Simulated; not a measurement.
A set of 12 reactions (ligand exchange), with CCSD(T)/CBS values in kJ/mol:

```json
{"reaction": "`[CH3][SnH]([OH])[SH]` + NH₃ → `[NH2][SnH]([OH])[SH]` + CH₄", "ΔE": "-12.2"}
{"reaction": "`[SiH3]N([SiH3])[Si]Cl` + H₂S → `[SiH3]N([SiH3])[Si]S` + HCl", "ΔE": "49.1"}
{"reaction": "`BO[SiH2]C#C` + `[NH2][GaH2]` → `B[NH][GaH2]` + `C#C[SiH2]O`", "ΔE": "3.9"}
{"reaction": "`CB(Cl)Cl` + CH₃SH → `CSB(Cl)Cl` + CH₄", "ΔE": "-73.3"}
{"reaction": "`CCC[SiH2]S` + CH₃OH → `CO[SiH2]S` + `CCC`", "ΔE": "-97.1"}
{"reaction": "`[SiH3][GeH2][SiH2][SiH2][GeH3]` + `BO` → `BO[SiH2][GeH3]` + `[SiH3][GeH2][SiH3]`", "ΔE": "-56.9"}
{"reaction": "`C[SiH2]C[SiH2]Cl` + `C=N` → `C=N[SiH2]Cl` + `C[SiH2]C`", "ΔE": "-37.6"}
{"reaction": "`Cl[SiH2][SiH](Cl)Cl` + H–F → `F[SiH2][SiH](Cl)Cl` + HCl", "ΔE": "-25.6"}
{"reaction": "`[SiH3][O][GeH3]` + `[OH][In]([F])[F]` → `[F][In]([F])[O][SiH3]` + `[OH][GeH3]`", "ΔE": "4.5"}
{"reaction": "`[F][Sn]([F])([F])[Cl]` + H₂Se → `[F][Sn]([F])([F])[SeH]` + HCl", "ΔE": "-12.4"}
{"reaction": "`[CH3][AlH][SiH2][AlH2]` + NH₃ → `N[SiH2][AlH2]` + `[CH3][AlH2]`", "ΔE": "-5.3"}
{"reaction": "`C[SiH](O)O[SiH2]O` + H–F → `C[SiH](F)O[SiH2]O` + H₂O", "ΔE": "-45.3"}
```

Computed with an electronic-structure code on PBE0-D4/def2-TZVP structures; ΔE is electronic, products minus reactants. CCSD(T)/CBS adds triple-zeta CCSD(T) − MP2 to the extrapolated MP2 energy (def2 sets, frozen cores). This one scheme is used for every species. DFT in def2-TZVPP. B3LYP here is the variant with VWN-RPA as its local correlation; programs differ in this. Elements past krypton have def2 core potentials. For Ga, Ge, In, Se, Sn outer-core shells are correlated without core-valence functions, which leaves a few kJ/mol of doubt a bond. Scalar relativity is left out up to krypton. Each species was taken in one conformer, which may not be the lowest.

Problem. Give the mean, mean absolute and largest difference (level minus CCSD(T)/CBS, kJ/mol) for: PBE-D4, r2SCAN-D4, B3LYP-D4, ωB97X-V, B3LYP, HF/def2-TZVPP, MP2/def2-TZVPP, SCS-MP2/def2-TZVPP, CCSD/def2-TZVPP, MP2/def2-QZVPP, SCS-MP2/def2-QZVPP, HF/CBS(def2), MP2/CBS(def2), CCSD/CBS(def2). (Estimate.)

Solution. Computed: 
```csv
level,mean,mean absolute,largest
PBE-D4,3.4,6.9,22.9
r2SCAN-D4,-0.5,3.2,7.3
B3LYP-D4,-2.0,2.9,-6.9
ωB97X-V,-0.4,2.9,-6.2
B3LYP,-3.8,6.4,-14.1
HF/def2-TZVPP,-6.8,15.4,-37.1
MP2/def2-TZVPP,-1.3,2.4,-6.4
SCS-MP2/def2-TZVPP,-2.9,4.0,-11.8
CCSD/def2-TZVPP,-0.7,2.9,-7.0
MP2/def2-QZVPP,-1.5,2.6,-7.1
SCS-MP2/def2-QZVPP,-3.1,4.1,-12.8
HF/CBS(def2),-7.3,16.7,-40.4
MP2/CBS(def2),-1.4,2.9,-7.9
CCSD/CBS(def2),-0.7,2.4,-5.7
```

The largest T1 diagnostic in the set is 0.018, for `[OH][In]([F])[F]` (customary mark 0.02).

CCSD(T)/CBS is a level of theory with its own doubt, and the functionals carry their triple-zeta basis error, so these figures describe this set and don't rank the functionals.

Wall-clock times of runs on species here (2 to 17 atoms): PBE-D4/def2-TZVPP single point (43 runs), 0.2 to 6 s each on 2 to 4 threads, plus one NVIDIA H100 GPU for 5 of the runs; r2SCAN-D4/def2-TZVPP single point (43 runs), 0.45 to 9 s each on 2 to 4 threads, plus one NVIDIA H100 GPU for 5 of the runs; MP2/def2-QZVPP single point (28 runs), 3.9 to 76 s each on 2 to 4 threads, plus one NVIDIA H100 GPU for 5 of the runs; PBE0-D4/def2-TZVP vibrational analysis (36 runs), 0.8 s to 7.4 min each on 2 to 4 threads, plus one NVIDIA H100 GPU for one of the runs. They ran on various AMD EPYC, Arm Neoverse and Intel Xeon processors (where recorded). Some hosts and some GPUs were shared, so the times are rough. The program was a development build.
